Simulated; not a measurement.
A nudged elastic band was laid between two geometries of CH6Ge + H4Si (13 atoms, charge 0, multiplicity 1).

These are results of RKS PBE0-D4/def2-SVP, not measurements.

```yaml
movable_images: 7
climbing_image: yes
spring: 5.0 eV/Å²
optimiser: quadratic models (default)
start_path: through a guess of the saddle point
force_threshold: 0.03 eV/Å
iteration_limit: 60
end_points: relaxed
```

Image 0:

```xyz
13
Properties=species:S:1:pos:R:3
Ge -0.103 0.467 0.176
C -0.301 0.803 2.088
H -1.336 0.608 2.407
H 0.371 0.149 2.663
H -0.055 1.850 2.320
H 1.354 0.709 -0.265
H -1.024 1.399 -0.636
H -0.478 -0.993 -0.152
Si 1.302 -3.318 1.197
H 0.094 -3.847 0.499
H 2.171 -2.593 0.224
H 2.067 -4.451 1.799
H 0.881 -2.382 2.283
```

Image 8:

```xyz
13
Properties=species:S:1:pos:R:3
Ge 0.310 -0.688 -0.618
C -0.120 0.397 3.139
H -1.148 0.689 2.886
H 0.099 0.680 4.177
H 0.581 0.910 2.465
H 1.325 0.445 -0.381
H -1.043 -0.268 -0.015
H 0.131 -0.869 -2.137
Si 1.079 -2.720 0.359
H 0.019 -3.769 0.262
H 2.299 -3.202 -0.359
H 1.421 -2.514 1.799
H -0.008 -0.689 3.025
```

**Question.** What changes between the two ends?

**Answer.** Bonds broken: Ge1–C2, Si9–H13. Bonds formed: Ge1–Si9, C2–H13. CH6Ge + H4Si becomes CH4 + GeH6Si.

**Question.** What energy profile does the band end with?

**Answer.** It converged. The highest image is number 4 of 0 to 8, 79.6 kcal/mol above the first end and 89.3 kcal/mol above the last; the last end lies 9.7 kcal/mol below the first. Neighbouring images differ by up to 2.9 eV, so the band resolves the path poorly. A vibrational analysis at the climbing image gives one clearly imaginary mode, 1566i cm⁻¹: a first-order saddle point. The orbitals stay closed-shell, which can raise the energy where a bond breaks towards radicals; this wasn't checked here.

```
image  path coordinate (Å)  energy (kcal/mol)  Ge1–C2 (Å)  Si9–H13 (Å)  Ge1–Si9 (Å)
    0                 0.00                0.0        1.95         1.49         4.16
    1                 1.07                0.0        1.95         1.49         4.08
    2                 2.13                1.4        1.96         1.49         3.89
    3                 3.20               13.7        1.99         1.50         3.34
    4                 4.26               79.6        2.28         2.10         2.90
    5                 5.52               16.8        2.95         2.45         2.49
    6                 6.79               -7.0        3.61         2.77         2.39
    7                 8.05               -9.6        4.09         3.33         2.38
    8                 9.32               -9.7        3.93         3.52         2.38
```

**Question.** What is the geometry of the highest image?

**Answer.** 
```xyz
13
Properties=species:S:1:pos:R:3
Ge 0.159 -0.082 0.086
C -0.262 0.159 2.311
H -1.350 0.289 2.233
H -0.032 -0.474 3.188
H 0.263 1.119 2.416
H 1.618 0.196 -0.294
H -0.593 1.300 0.006
H -0.690 -1.057 -0.748
Si 1.209 -2.633 0.965
H 0.156 -3.713 1.017
H 1.975 -2.887 -0.310
H 2.173 -2.952 2.083
H 0.319 -0.862 1.652
```

Run time: 6 min on 4 threads of Arm Neoverse V1, with other jobs on the host, peak memory 0.31 GiB.
